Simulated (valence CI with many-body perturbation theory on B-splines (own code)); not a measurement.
Og XV: one-electron terms

Level of theory: relativistic CI+MBPT: four valence electrons over a frozen Dirac-Fock core [Rn] 5f14, radial functions for each j: 9 s, 9 p, 10 d, 8 f, 5 g, 3 h, 1 i, with the one-electron correlation potential Σ1, the two-electron term Σ2, the three-electron term Σ3, Breit, model QED; selected CI, second order for the rest (own B-spline code, finite nucleus).

No measured levels were compared; by estimate terms of the open shell hold to 2 to 4 % of their energy, and close levels can change places. Core correlation moves these levels by up to 17000 cm⁻¹, and in measured spectra 5 to 20 % of such shifts remained as error; rates that hang on mixing are uncertain with them. The list stops below the first excitations out of the core. The start configuration was taken from a lighter ion of the sequence.

These are the spectroscopic orbitals of the CI (the correlating ones are not listed), shaped by the core and the other valence electrons. h is the expectation value of the core's Dirac-Fock operator, without the valence repulsion; Σ1 is computed up to l = 3 at one energy for each symmetry, that of its lowest orbital but kept below the first core excitation, so for empty shells it is not the orbital's own correlation shift; Breit and QED include the response of the core.

```csv
Orbital,h (hartree),Σ1 (cm⁻¹),Breit (cm⁻¹),QED (cm⁻¹),⟨r⟩ (bohr)
7s1/2,-9.9219,-16382,1965,1570,1.470
8s1/2,-6.2348,-5431,901,703,2.369
9s1/2,-4.3162,-2697,502,397,3.442
7p1/2,-9.1104,-15793,2875,292,1.567
8p1/2,-5.8297,-5671,1412,145,2.489
9p1/2,-4.0775,-2863,777,83.8,3.603
7p3/2,-7.9664,-9056,784,281,1.815
8p3/2,-5.2475,-3884,426,153,2.779
9p3/2,-3.7353,-2102,329,91.6,3.946
6d3/2,-11.511,-18833,1532,-370,1.118
7d3/2,-6.8268,-6234,650,-97.7,2.018
8d3/2,-4.6242,-2988,358,-49.2,3.071
6d5/2,-11.146,-15484,669,-204,1.164
7d5/2,-6.6584,-5967,331,-43.4,2.075
8d5/2,-4.5314,-2958,198,-21.0,3.138
6f5/2,-8.2297,-19814,-46.5,-234,1.457
7f5/2,-5.3338,-6642,11.1,-103,2.476
6f7/2,-8.1603,-17338,-310,-183,1.475
7f7/2,-5.2942,-6010,-116,-78.8,2.498
5g7/2,-8.5254,,-1914,-446,0.9290
5g9/2,-8.4992,,-2210,-403,0.9396
```

Among the shells of the start configuration 6d4, Σ1 is largest in size for 6d3/2, where it is 0.75 % of h.

Lowest root of each symmetry, sizes in configuration state functions:

```json
{"J": "0", "Parity": "even", "Roots": "7", "Reference": "15", "Variational": "15123", "Second order": "209614", "Change by selected CI (cm⁻¹)": "-7902", "Change by second order (cm⁻¹)": "-6"}
{"J": "1", "Parity": "even", "Roots": "9", "Reference": "30", "Variational": "30276", "Second order": "526503", "Change by selected CI (cm⁻¹)": "-6470", "Change by second order (cm⁻¹)": "-11"}
{"J": "2", "Parity": "even", "Roots": "13", "Reference": "50", "Variational": "29818", "Second order": "777977", "Change by selected CI (cm⁻¹)": "-7585", "Change by second order (cm⁻¹)": "-45"}
{"J": "3", "Parity": "even", "Roots": "11", "Reference": "51", "Variational": "29096", "Second order": "911060", "Change by selected CI (cm⁻¹)": "-7995", "Change by second order (cm⁻¹)": "-67"}
{"J": "4", "Parity": "even", "Roots": "11", "Reference": "53", "Variational": "28461", "Second order": "1051648", "Change by selected CI (cm⁻¹)": "-7810", "Change by second order (cm⁻¹)": "-70"}
{"J": "5", "Parity": "even", "Roots": "5", "Reference": "42", "Variational": "28818", "Second order": "810768", "Change by selected CI (cm⁻¹)": "-7213", "Change by second order (cm⁻¹)": "-55"}
{"J": "6", "Parity": "even", "Roots": "3", "Reference": "32", "Variational": "27345", "Second order": "556946", "Change by selected CI (cm⁻¹)": "-7564", "Change by second order (cm⁻¹)": "-26"}
{"J": "1", "Parity": "odd", "Roots": "1", "Reference": "61", "Variational": "10639", "Second order": "297967", "Change by selected CI (cm⁻¹)": "-7502", "Change by second order (cm⁻¹)": "-33"}
{"J": "2", "Parity": "odd", "Roots": "1", "Reference": "82", "Variational": "11063", "Second order": "417255", "Change by selected CI (cm⁻¹)": "-7105", "Change by second order (cm⁻¹)": "-36"}
```

Timing: the run behind this took 4.3 min on one thread of Arm Neoverse V2. The host was shared with other jobs.
